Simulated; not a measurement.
Born–Oppenheimer molecular dynamics of AlH$_{6}$NO$_{3}$ (11 atoms, charge 0, multiplicity 1). It starts from a rough guess of a transition structure, not a stationary point.

These are results of UKS PBE0/6-31G, not measurements.

```yaml
ensemble: NVE (velocity Verlet)
time_step: 0.5 fs
steps_asked: 150
starting_velocities_drawn_for: 600 K
seed: 211848
```

Frames 5 fs apart, positions in Å, forces in eV/Å.

Velocities at 0 fs (Å/ps):

```
Al -0.08 -1.84 -1.48
O 4.80 3.48 -5.50
O -6.63 -2.74 -3.19
O 4.56 -0.59 9.73
H -31.62 5.79 31.69
N 2.39 -3.71 -5.14
H -19.94 26.76 -10.31
H 8.50 20.63 52.84
H -27.83 12.77 -8.69
H 1.04 17.46 4.89
H -4.58 15.06 24.10
```

```xyz
11
Properties=species:S:1:pos:R:3:forces:R:3 time_fs=0 energy_less_start_eV=0.000 T=600
Al -0.004 -0.655 0.437 0.44 3.24 -2.44
O 1.098 -0.063 -1.349 -1.14 0.03 2.90
O 0.964 -0.967 1.732 0.67 -0.26 1.04
O -1.312 -1.513 -0.070 -0.92 -0.65 -0.41
H 0.409 0.896 -0.855 -0.25 1.36 0.08
N -0.400 1.507 0.024 1.57 -2.82 -0.82
H 0.651 -0.358 -2.138 -0.28 -0.56 -1.08
H 1.797 -0.809 2.146 0.37 -0.05 0.30
H -2.018 -2.138 -0.023 -0.19 -0.20 0.01
H -1.247 1.837 -0.409 -0.47 -0.19 0.03
H 0.061 2.261 0.506 0.21 0.09 0.40
11
Properties=species:S:1:pos:R:3:forces:R:3 time_fs=5 energy_less_start_eV=-0.204 T=774
Al -0.001 -0.651 0.418 1.79 2.32 -3.05
O 1.109 -0.050 -1.362 -1.89 -1.10 1.16
O 0.950 -0.979 1.733 0.07 -0.03 0.67
O -1.304 -1.526 -0.025 -1.18 -0.51 -0.36
H 0.238 1.116 -0.705 1.85 0.21 -2.25
N -0.377 1.479 -0.002 -1.98 1.00 2.49
H 0.586 -0.253 -2.193 0.73 -0.07 0.90
H 1.662 -0.760 2.304 0.59 0.02 0.44
H -2.092 -2.031 -0.066 -0.39 -0.38 0.00
H -1.253 1.868 -0.370 0.21 -0.80 0.15
H 0.017 2.222 0.587 0.21 -0.66 -0.14
11
Properties=species:S:1:pos:R:3:forces:R:3 time_fs=10 energy_less_start_eV=-0.381 T=929
Al 0.018 -0.625 0.372 1.79 2.07 -2.74
O 1.097 -0.049 -1.349 -0.78 -0.43 2.08
O 0.944 -0.992 1.748 1.53 0.94 2.22
O -1.317 -1.549 0.014 -1.83 -0.67 -0.41
H 0.357 1.438 -0.904 -1.36 -1.04 2.22
N -0.371 1.451 -0.001 2.12 0.15 -0.99
H 0.615 -0.197 -2.172 -0.11 -0.51 -0.52
H 1.546 -0.724 2.511 -1.54 -0.73 -2.11
H -2.185 -1.955 -0.110 1.07 0.35 0.21
H -1.282 1.757 -0.308 -0.47 0.02 0.19
H 0.023 2.090 0.702 -0.42 -0.15 -0.14
11
Properties=species:S:1:pos:R:3:forces:R:3 time_fs=15 energy_less_start_eV=-0.783 T=1270
Al 0.051 -0.583 0.302 1.17 -0.25 -1.23
O 1.070 -0.058 -1.311 -0.94 -0.96 0.85
O 0.944 -0.996 1.774 -2.36 -0.19 -4.27
O -1.345 -1.576 0.050 1.63 1.23 0.18
H 0.310 1.531 -0.805 -0.34 -0.56 0.20
N -0.348 1.427 -0.004 -0.89 0.30 1.31
H 0.663 -0.242 -2.186 0.41 -0.28 0.40
H 1.344 -0.752 2.545 1.61 0.91 2.90
H -2.205 -1.883 -0.129 -0.95 -0.44 -0.17
H -1.345 1.623 -0.198 0.85 -0.01 -0.02
H -0.029 1.961 0.805 -0.19 0.24 -0.14
11
Properties=species:S:1:pos:R:3:forces:R:3 time_fs=20 energy_less_start_eV=-0.789 T=1277
Al 0.095 -0.542 0.223 -0.35 -1.90 1.36
O 1.030 -0.079 -1.258 -0.29 -0.77 -0.99
O 0.927 -0.993 1.774 0.03 1.27 0.33
O -1.361 -1.590 0.085 0.89 1.16 -0.25
H 0.335 1.517 -0.819 -1.29 -0.27 1.59
N -0.344 1.404 0.026 1.00 0.30 0.97
H 0.798 -0.372 -2.163 0.59 -0.11 0.59
H 1.230 -0.732 2.699 -0.77 -0.49 -2.33
H -2.260 -1.847 -0.148 0.65 0.21 0.09
H -1.327 1.498 -0.114 -0.77 0.33 -0.75
H -0.117 1.891 0.900 0.31 0.27 -0.61
11
Properties=species:S:1:pos:R:3:forces:R:3 time_fs=25 energy_less_start_eV=-0.821 T=1302
Al 0.135 -0.518 0.156 -2.41 -3.33 5.08
O 0.989 -0.110 -1.216 1.20 0.06 -2.63
O 0.905 -0.977 1.755 -0.44 0.67 -2.45
O -1.359 -1.585 0.118 1.32 1.30 -0.34
H 0.299 1.483 -0.766 -0.91 0.29 1.36
N -0.349 1.383 0.086 -0.85 0.27 -0.95
H 1.036 -0.533 -2.067 0.59 -0.23 -0.42
H 1.036 -0.736 2.665 -0.05 0.14 0.23
H -2.254 -1.787 -0.172 0.42 0.16 -0.06
H -1.359 1.442 -0.162 1.04 0.26 0.24
H -0.132 1.912 0.917 0.09 0.41 -0.05
11
Properties=species:S:1:pos:R:3:forces:R:3 time_fs=30 energy_less_start_eV=-0.953 T=1414
Al 0.154 -0.522 0.133 -3.46 -3.17 5.84
O 0.966 -0.144 -1.221 3.16 -0.77 -5.20
O 0.875 -0.950 1.704 0.31 0.53 -1.58
O -1.334 -1.560 0.146 1.71 1.17 -0.07
H 0.267 1.534 -0.671 -0.46 0.05 0.77
N -0.372 1.364 0.154 1.37 1.35 -0.95
H 1.407 -0.690 -1.930 -0.68 1.21 1.29
H 0.848 -0.720 2.626 -0.11 0.01 0.27
H -2.194 -1.706 -0.219 -0.52 -0.09 -0.46
H -1.308 1.453 -0.196 -0.84 0.29 0.31
H -0.133 2.018 0.910 -0.50 -0.58 -0.23
11
Properties=species:S:1:pos:R:3:forces:R:3 time_fs=35 energy_less_start_eV=-1.161 T=1597
Al 0.145 -0.553 0.157 -1.91 -0.48 0.75
O 0.981 -0.184 -1.288 0.59 0.32 -0.57
O 0.853 -0.915 1.636 0.91 0.59 3.65
O -1.294 -1.520 0.171 -1.55 -0.01 -1.00
H 0.286 1.620 -0.615 -1.45 -0.72 1.56
N -0.393 1.364 0.215 0.53 1.61 -3.22
H 1.706 -0.676 -1.655 0.49 -0.23 -0.61
H 0.608 -0.720 2.595 0.61 -0.69 -2.28
H -2.133 -1.623 -0.326 1.06 0.01 0.45
H -1.359 1.512 -0.139 0.67 -0.25 0.40
H -0.210 2.050 0.928 0.05 -0.14 0.88
11
Properties=species:S:1:pos:R:3:forces:R:3 time_fs=40 energy_less_start_eV=-0.872 T=1346
Al 0.119 -0.589 0.188 0.68 2.11 -4.03
O 1.017 -0.226 -1.371 1.23 -0.81 1.28
O 0.848 -0.875 1.598 3.55 -0.36 0.70
O -1.267 -1.478 0.186 -1.95 -0.94 -0.06
H 0.237 1.658 -0.498 -0.21 0.04 0.09
N -0.415 1.384 0.252 0.03 1.10 0.39
H 1.949 -0.601 -1.426 -1.50 0.60 -0.24
H 0.450 -0.808 2.409 -1.00 -0.18 3.43
H -1.984 -1.564 -0.414 -0.99 -0.50 -0.63
H -1.377 1.535 -0.027 -0.21 -0.18 -0.42
H -0.292 1.992 1.085 0.37 -0.89 -0.49
11
Properties=species:S:1:pos:R:3:forces:R:3 time_fs=45 energy_less_start_eV=-0.619 T=1132
Al 0.098 -0.607 0.186 2.43 3.29 -4.47
O 1.062 -0.277 -1.437 -1.26 -0.20 2.32
O 0.879 -0.838 1.604 0.44 -0.52 5.50
O -1.278 -1.452 0.192 -4.24 -1.89 -1.37
H 0.246 1.732 -0.489 -1.60 -0.48 1.93
N -0.445 1.415 0.297 0.85 -0.21 -2.39
H 1.999 -0.434 -1.257 0.53 -0.11 -0.41
H 0.306 -0.973 2.446 1.86 0.07 -1.92
H -1.915 -1.596 -0.526 0.14 -0.33 0.66
H -1.426 1.522 0.008 0.56 0.13 0.08
H -0.287 1.806 1.213 0.30 0.24 0.07
11
Properties=species:S:1:pos:R:3:forces:R:3 time_fs=50 energy_less_start_eV=-1.184 T=1612
Al 0.098 -0.598 0.147 2.18 1.77 -1.83
O 1.096 -0.330 -1.467 -0.34 -0.15 2.59
O 0.927 -0.804 1.669 0.72 0.77 -0.82
O -1.345 -1.451 0.184 -1.74 -0.80 -0.83
H 0.183 1.846 -0.361 -0.62 -0.11 0.70
N -0.474 1.436 0.330 1.14 -0.87 -0.89
H 2.052 -0.284 -1.206 -0.54 -0.15 -0.61
H 0.400 -1.191 2.348 -0.37 -0.75 1.28
H -1.882 -1.726 -0.569 -0.15 -0.24 0.32
H -1.443 1.537 0.043 0.11 0.24 0.44
H -0.231 1.626 1.304 -0.39 0.30 -0.36
11
Properties=species:S:1:pos:R:3:forces:R:3 time_fs=55 energy_less_start_eV=-1.292 T=1707
Al 0.116 -0.573 0.091 0.21 -0.06 0.48
O 1.120 -0.388 -1.460 -0.56 0.08 1.87
O 0.980 -0.768 1.735 -1.57 -0.69 -0.58
O -1.436 -1.461 0.163 1.02 0.71 -0.22
H 0.153 2.002 -0.267 -1.31 -0.88 1.16
N -0.496 1.437 0.363 1.85 -0.04 -1.24
H 2.054 -0.150 -1.282 -0.19 -0.26 -0.38
H 0.541 -1.438 2.354 0.88 1.12 -1.07
H -1.895 -1.907 -0.549 -0.18 -0.23 -0.16
H -1.475 1.602 0.153 0.07 -0.02 0.15
H -0.244 1.528 1.346 -0.22 0.27 0.00
```

Of the whole run (75 fs, mean temperature of the second half 1247 K): The conserved energy stayed within 0.96 meV per atom of its start (net change -0.73 meV per atom), so the integration is sound. The kinetic energy rose, since the run started high on the potential surface and went downhill. A run of 0.075 ps of so small a system gives no equilibrium averages. The orbitals were unrestricted but ended closed-shell. Limits of this set-up: no polarisation functions.

Time of the run: 7.4 min on 1 thread of Intel(R) Xeon(R) 6975P-C (Granite Rapids), on a shared host, peak memory 0.2 GiB.
